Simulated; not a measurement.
C₆HCoO₄⁺, that is Co(CCH)(CO)4 with one electron fewer. Charge 1, multiplicity 2. Geometry PBE-D4/def2-SVP, that of the neutral singlet.

```xyz
12

Co    0.187   -0.089    0.487
C    -0.483    0.230   -1.259
C    -0.916    0.437   -2.391
H    -1.298    0.619   -3.386
C     0.816   -0.389    2.125
O     1.224   -0.584    3.186
C    -0.539    1.523    0.836
O    -1.023    2.557    0.997
C     1.775   -0.158   -0.361
O     2.761   -0.190   -0.959
C    -0.896   -1.527    0.414
O    -1.607   -2.429    0.309
```

LC-ωPBE has ω = 0.4 bohr⁻¹.

(1) Estimate the α-spin orbital energies around the gap (eV) with PBE-D4/def2-TZVP, BLYP-D4/def2-TZVP, r2SCAN-D4/def2-TZVP, LC-ωPBE/def2-TZVP, ωB97X-V/def2-TZVP.

Answers

(1) 
```tsv
orbital	PBE-D4/def2-TZVP	BLYP-D4/def2-TZVP	r2SCAN-D4/def2-TZVP	LC-ωPBE/def2-TZVP	ωB97X-V/def2-TZVP
HOMO−9	-16.33	-16.17	-16.74	-21.40	-20.89
HOMO−8	-16.20	-16.05	-16.63	-21.29	-20.81
HOMO−7	-16.20	-16.05	-16.63	-21.29	-20.80
HOMO−6	-14.87	-14.73	-15.24	-18.91	-18.67
HOMO−5	-14.01	-13.83	-14.45	-18.75	-18.50
HOMO−4	-13.76	-13.61	-14.18	-18.62	-18.35
HOMO−3	-12.77	-12.60	-13.13	-17.40	-17.09
HOMO−2	-12.56	-12.40	-12.85	-16.98	-16.73
HOMO−1	-12.23	-12.04	-12.59	-15.54	-15.09
HOMO	-11.78	-11.63	-12.03	-15.29	-14.89
LUMO	-8.35	-8.22	-8.35	-4.78	-4.77
LUMO+1	-7.46	-7.34	-7.38	-4.25	-4.38
LUMO+2	-7.44	-7.33	-7.37	-4.23	-4.36
LUMO+3	-7.30	-7.18	-7.23	-4.12	-4.21
LUMO+4	-7.22	-7.10	-7.11	-3.97	-4.06
LUMO+5	-6.98	-6.86	-6.77	-3.38	-3.42
β HOMO	-11.62	-11.48	-11.88	-15.18	-14.80
β LUMO	-11.45	-11.29	-11.29	-8.00	-7.97
```

Wall times with 12 atoms in the input: LC-wPBE/def2-TZVP single point, 7 s; BLYP-D4/def2-TZVP single point, 7 s; r2SCAN-D4/def2-TZVP single point, 7 s; PBE-D4/def2-TZVP single point, 7 s; wB97X-V/def2-TZVP single point, 17 s. They ran on one NVIDIA H100 GPU, with 2 threads of AMD EPYC 7R13. Each time covers all that its run computed. The hosts and some GPUs were shared, so the times are rough. The program was a development build.
